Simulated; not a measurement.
Results of a calculation; reference values are marked as such.
Neutral darmstadtium, configuration [Rn] 5f14 6d9 7s1 (a chosen configuration; the ground configuration is not known).

Level of theory: scalar-relativistic Kohn-Sham, r2SCAN, spin-polarised, spherical densities, finite nucleus; open shells are filled with parallel spins first (spin-orbit coupling, left out, can overturn this in heavy ions); meta-GGA in the generalised Kohn-Sham scheme; Fermi nuclear charge, rms radius 6.05 fm (estimated from 0.836 A^(1/3) + 0.57 fm) (a radial shooting solver on a logarithmic mesh with Libxc functionals).

Energy parts (eV):
| part | energy |
|---|---|
| total | -1215806.07 |
| kinetic | 1584237.65 |
| electron-nucleus | -3218215.86 |
| Hartree | 436100.21 |
| exchange-correlation | -17928.06 |

Orbitals (lengths in bohr, moments of r in powers of bohr; <r^-3> diverges for s and p1/2):
| orbital | occ. | eigenvalue (eV) | <r^4> | <r> | <1/r> | <r^-3> |
|---|---|---|---|---|---|---|
| 1s up | 1 | -183101.6 | 6.992e-08 | 0.01016 | 178.5 | - |
| 1s down | 1 | -183101.6 | 6.992e-08 | 0.01016 | 178.5 | - |
| 2s up | 1 | -36979.80 | 8.616e-06 | 0.04261 | 42.19 | - |
| 2s down | 1 | -36979.75 | 8.616e-06 | 0.04261 | 42.19 | - |
| 2p up | 3 | -28144.63 | 0.00001010 | 0.04255 | 30.61 | 106500 |
| 2p down | 3 | -28144.59 | 0.00001010 | 0.04255 | 30.61 | 106500 |
| 3s up | 1 | -9873.663 | 0.0003056 | 0.1110 | 15.11 | - |
| 3s down | 1 | -9873.647 | 0.0003056 | 0.1110 | 15.11 | - |
| 3p up | 3 | -7504.730 | 0.0004421 | 0.1201 | 11.97 | 27840 |
| 3p down | 3 | -7504.714 | 0.0004421 | 0.1201 | 11.97 | 27840 |
| 3d up | 5 | -6005.180 | 0.0003559 | 0.1108 | 10.80 | 2503 |
| 3d down | 5 | -6005.147 | 0.0003559 | 0.1108 | 10.80 | 2503 |
| 4s up | 1 | -2793.915 | 0.005723 | 0.2370 | 6.605 | - |
| 4s down | 1 | -2793.870 | 0.005723 | 0.2370 | 6.605 | - |
| 4p up | 3 | -2025.377 | 0.009099 | 0.2644 | 5.433 | 8027 |
| 4p down | 3 | -2025.339 | 0.009099 | 0.2644 | 5.433 | 8027 |
| 4d up | 5 | -1451.960 | 0.01111 | 0.2731 | 4.863 | 679.6 |
| 4d down | 5 | -1451.912 | 0.01111 | 0.2731 | 4.863 | 679.6 |
| 4f up | 7 | -912.1636 | 0.01029 | 0.2601 | 4.502 | 158.8 |
| 4f down | 7 | -912.1164 | 0.01029 | 0.2601 | 4.502 | 158.8 |
| 5s up | 1 | -706.3445 | 0.08552 | 0.4715 | 3.100 | - |
| 5s down | 1 | -706.2385 | 0.08553 | 0.4715 | 3.100 | - |
| 5p up | 3 | -454.1318 | 0.1533 | 0.5426 | 2.559 | 2224 |
| 5p down | 3 | -454.0387 | 0.1533 | 0.5426 | 2.559 | 2224 |
| 5d up | 5 | -247.0622 | 0.2677 | 0.6138 | 2.184 | 165.9 |
| 5d down | 5 | -246.9652 | 0.2676 | 0.6138 | 2.184 | 165.9 |
| 5f up | 7 | -56.5314 | 0.7590 | 0.7521 | 1.730 | 27.25 |
| 5f down | 7 | -56.3774 | 0.7510 | 0.7512 | 1.731 | 27.29 |
| 6s up | 1 | -119.7686 | 1.624 | 0.9794 | 1.391 | - |
| 6s down | 1 | -119.5194 | 1.609 | 0.9781 | 1.393 | - |
| 6p up | 3 | -54.1604 | 4.384 | 1.237 | 1.060 | 412.5 |
| 6p down | 3 | -53.5880 | 4.239 | 1.230 | 1.066 | 417.6 |
| 6d up | 5 | -6.3708 | 37.36 | 1.932 | 0.6749 | 14.92 |
| 6d down | 4 | -5.1457 | 39.34 | 1.927 | 0.6807 | 15.38 |
| 7s up | 1 | -8.8862 | 92.89 | 2.604 | 0.4881 | - |
| 7s down | 0 | -7.1178 | 110.0 | 2.678 | 0.4769 | - |

The highest occupied level is 6d down at -5.146 eV. The configuration is held as typed, so some empty levels lie below it. The electron density at the nucleus is 3.361e+07 e/bohr^3 (large components only).

Run on one thread of a shared host, so times are rough (Arm Neoverse V2): 0.3 s of CPU time, 0.3 s wall, 11 iterations on 2440 mesh points.
